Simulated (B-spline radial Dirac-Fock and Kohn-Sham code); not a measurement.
# Ds⁹⁷⁺: scattering cross sections and density moments

System: darmstadtium as Ds⁹⁷⁺, [Ne] 3s2 3p1 (predicted ground configuration).

Calculated with a radial finite-basis atomic code, using configuration-average Dirac-Fock orbitals.

| Quantity | Value |
| --- | --- |
| Sum of ⟨r⟩ | 0.6627 bohr |
| Sum of ⟨r²⟩ | 0.05579 bohr² |
| Sum of ⟨1/r⟩ | 711.18 per bohr |
| Langevin diamagnetic susceptibility | -0.0442 × 10⁻⁶ cm³/mol |
| Lamb shielding (α²/3)Σ⟨1/r⟩ | 12620 ppm |

Coherent scattering is the Thomson cross section weighted by f₀², without anomalous dispersion; incoherent scattering is Klein-Nishina weighted by S. The Lamb formula is the non-relativistic shielding expression. Electron correlation is left out. A dash stands where the photon energy is too low for the impulse approximation behind that column.

```
hν (keV)  coherent (b)  incoherent (b)  incoherent per electron (b)
       1         112.4               –                            –
       2         112.3               –                            –
       5         111.9               –                            –
  8.0478         110.9               –                            –
      10         110.2               –                            –
      30         95.15               –                            –
     200         17.77           3.215                        0.247
    1000         1.278           2.510                        0.193
```

Incoherent scattering overtakes coherent scattering between 200 and 1000 keV.
